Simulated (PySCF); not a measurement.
# Magnetic susceptibility: `CC(C)CC(=O)F`, C5H9FO

Cartesian coordinates in Å; atom numbers follow the order of the lines, from 1:
```xyz
16

C    -0.579    1.340    0.487
C    -0.319   -0.160    0.377
C    -1.579   -0.892   -0.076
C     0.825   -0.435   -0.604
C     2.153   -0.016   -0.081
O     2.480    0.390    0.976
F     3.111   -0.176   -1.051
H     0.313    1.859    0.827
H    -1.377    1.533    1.198
H    -0.875    1.748   -0.478
H    -0.022   -0.536    1.361
H    -2.394   -0.705    0.619
H    -1.411   -1.966   -0.121
H    -1.886   -0.548   -1.061
H     0.655    0.077   -1.556
H     0.896   -1.504   -0.827
```

Theory: PySCF 2.14.0, GIAO BHandHLYP/pcSseg-1 magnetisability, rotational g tensor and spin-rotation constants, non-relativistic, gas phase. Geometry: GFN2-xTB.

What are the magnetisability and the molar susceptibility?

Isotropic -1122 × 10⁻³⁰ J/T², or -67.6 × 10⁻⁶ cm³/mol; principal values -1194, -1123, -1050 × 10⁻³⁰ J/T², anisotropy 124 × 10⁻³⁰ J/T² (root of half the summed squared differences of the principal values). The susceptibility is in cgs units.

Split it along the inertial axes a, b, c into diamagnetic and paramagnetic parts about the centre of mass, with the quadrupole moment.


```csv
axis,χ (10⁻⁶ cm³/mol),diamagnetic (10⁻⁶ cm³/mol),paramagnetic (10⁻⁶ cm³/mol),summed x² of all electrons (Å²),quadrupole Θ (D Å)
a,-67.4,-344.5,277.1,178.8,-4.67
b,-66.5,-869.2,802.8,55.1,+0.75
c,-68.8,-992.2,923.4,26.1,+3.92
```
Anisotropies 2χaa − χbb − χcc = +0.4 and 2χbb − χaa − χcc = +3.4 × 10⁻⁶ cm³/mol. Θ is traceless in Buckingham's convention.

And the rotational g tensor?


```tsv
axis	rotational constant (GHz)	g	nuclear part	electronic part
a	4.9374	-0.0214	0.6213	-0.6427
b	1.5135	-0.0095	0.5613	-0.5708
c	1.3159	-0.0080	0.5629	-0.5708
```
Asymmetric top; isotopes 12C, 19F, 1H, 16O; no vibrational averaging.

The PySCF run behind this (16 atoms in its input) needed 35 s of wall time on one thread of Intel Xeon Platinum 8124M, with a peak memory of 0.76 GiB. The host was shared with other jobs.
